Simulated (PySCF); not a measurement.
This PySCF input asks for the NMR shieldings of SMILES C=[C]1CC(C)=C[Se][GeH2]1, C6H10GeSe; the geometry comes from GFN2-xTB.

```python
import basis_set_exchange as bse
import numpy as np
from pyscf import gto, dft
from pyscf.prop import nmr

atoms = """
C    -1.191085    1.861519    0.615625
C    -1.061020    0.712779   -0.027189
C     0.082227    0.416313   -0.955621
C     1.056424   -0.505148   -0.265291
C     2.389144    0.091991    0.067560
C     0.760904   -1.754742    0.074564
Se   -0.901169   -2.661445   -0.228599
Ge   -2.269186   -0.820324    0.214738
H    -0.501028    2.681393    0.472901
H    -2.003780    2.033845    1.302645
H    -0.310247   -0.084410   -1.849617
H     0.587052    1.334545   -1.259766
H     2.254096    0.961017    0.711893
H     3.028954   -0.624622    0.575565
H     2.886743    0.424029   -0.843215
H     1.490652   -2.392090    0.554276
H    -2.887463   -0.849596    1.598357
H    -3.419978   -0.818734   -0.770483
"""
names = dict.fromkeys(["C", "Se", "Ge", "H"], "pcSseg-1")
basis = {el: gto.basis.parse(bse.get_basis(n, elements=[el], fmt="nwchem")) for el, n in names.items()}
mol = gto.M(atom=atoms, basis=basis, charge=0, verbose=0)
mf = dft.RKS(mol, xc="PBE0")
mf.grids.level = 2
mf.grids.alignment = dft.numint.BLKSIZE   # the property module wants whole blocks of grid points
mf.conv_tol = 1e-9
mf.kernel()

calc = nmr.RKS(mf)   # GIAO
C = mf.mo_coeff
Co = C[:, mf.mo_occ > 0]
resp = mf.gen_response(singlet=True, hermi=2)
def vind(x):   # induced exchange potential for any number of trial vectors
    d = np.einsum("pi,xij,qj->xpq", C, 2 * x.reshape(-1, C.shape[1], Co.shape[1]), Co, optimize=True)
    return np.einsum("xpq,pi,qj->xij", resp(d - d.transpose(0, 2, 1)), C, Co, optimize=True).ravel()
mo1, _ = nmr.rhf.solve_mo1(calc, with_cphf=vind)
sigma = calc.kernel(mo1)
for i, s in enumerate(sigma):   # ppm
    w = np.linalg.eigvalsh((s + s.T) / 2)
    print("%2d %-2s iso %8.1f  s11 %8.1f  s22 %8.1f  s33 %8.1f" % (i, mol.atom_pure_symbol(i), w.mean(), *w))
```

**Question.** What are the results?

**Answer.** 
```
 0 C  iso     57.1  s11    -54.1  s22     76.2  s33    149.2
 1 C  iso     31.8  s11    -78.6  s22     21.9  s33    152.0
 2 C  iso    139.5  s11    127.0  s22    140.7  s33    150.7
 3 C  iso     35.0  s11    -85.2  s22     39.1  s33    151.0
 4 C  iso    157.8  s11    134.9  s22    152.0  s33    186.7
 5 C  iso     64.6  s11    -27.9  s22     85.4  s33    136.1
 6 Se iso   1963.4  s11   1522.4  s22   1862.8  s33   2505.1
 7 Ge iso   1453.6  s11   1317.8  s22   1481.2  s33   1561.9
 8 H  iso     25.6  s11     21.7  s22     24.4  s33     30.7
 9 H  iso     26.1  s11     22.9  s22     23.3  s33     32.1
10 H  iso     28.5  s11     24.5  s22     28.2  s33     32.8
11 H  iso     29.0  s11     25.2  s22     28.5  s33     33.2
12 H  iso     29.6  s11     25.2  s22     28.6  s33     34.8
13 H  iso     29.9  s11     25.3  s22     29.0  s33     35.3
14 H  iso     29.7  s11     25.8  s22     27.3  s33     35.9
15 H  iso     25.7  s11     20.1  s22     26.0  s33     31.0
16 H  iso     26.8  s11     19.7  s22     21.3  s33     39.3
17 H  iso     26.6  s11     19.7  s22     21.4  s33     38.7
```

These numbers come from an equivalent density-fitted implementation of the same equations, which agrees with the script to about 0.01 ppm for H and up to a few tenths of a ppm for heavy atoms, so last digits may differ.

Relativistic effects, spin–orbit coupling among them, are left out; they matter for Ge, Se and for the light atoms bonded to it.

Size and cost of the density-fitted run: 234 basis functions, 2.5 min wall time on 1 thread of an Intel Xeon, shared host; peak memory 1.1 GiB.
